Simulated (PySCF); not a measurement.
## Structure elucidation problem

Molecular formula: C$_{5}$H$_{10}$N$_{2}$O. Simulated spectra:

1H NMR (400 MHz, computed): δ 3.26 (s, 4H), 2.89 (s, 6H).

13C{1H} NMR (computed): δ 161.6 (C), 47.4 (CH2, 2C), 32.4 (CH3, 2C).

One computed conformer, one averaged value for each set of equivalent atoms, gas phase, non-relativistic Hamiltonian. Structure optimised with GFN2-xTB; shieldings: GIAO PBE0/pcSseg-1; PySCF 2.14.

Referencing at the same level of theory: TMS for 1H (σref 31.72) and 13C (σref 186.93).

Propose a structure and justify it.

## Answers


1. The formula gives 2 degrees of unsaturation (1 ring in the answer).
2. 3 carbon signals for 5 carbons: some carbons are equivalent by symmetry or fast rotation.
3. Carbon types of the structure: 1 × C, 2 × CH2, 2 × CH3, which accounts for all hydrogens.
4. δC 161.6: urea carbonyl carbon; it is a carbonyl in resonance with an O or N lone pair, the region of acids, esters and amides.
5. δC 47.4: sp3 CH2 bonded to N; the inductive effect lowers its shielding.
6. δC 32.4: methyl carbon bonded to N; the inductive effect lowers its shielding.
7. δH 3.26: hydrogen on an sp3 CH2 bonded to N; its carbon carries N, which withdraws density.
8. δH 2.89: hydrogen on a methyl carbon bonded to N; its carbon carries N, which withdraws density.

These data were computed for DMI[e] (SMILES CN1CCN(C)C1=O).

The data come from this structure; uniqueness wasn't tested.

Shifts are as computed. Against solution values, carbons near 30 ppm lie about +3 ppm off and those near 130 ppm about +5 ppm. Of 1211 compounds with measured shifts, 218 miss one by over three times the rms of a fit or turn the order of signals round; such compounds aren't used in these exercises. No couplings were computed; multiplicities are counted from neighbouring protons, with m where these are inequivalent, close in shift, in a saturated or five-membered ring or joined by F or P, and br s for small geminal =CH2 splittings.

Run time: the PBE0/pcSseg-1 NMR shielding run behind this (18 atoms in its input) needed 21 s of wall time on one thread of Arm Neoverse V2, with a peak memory of 0.84 GiB. The host was shared, so the time is rough.
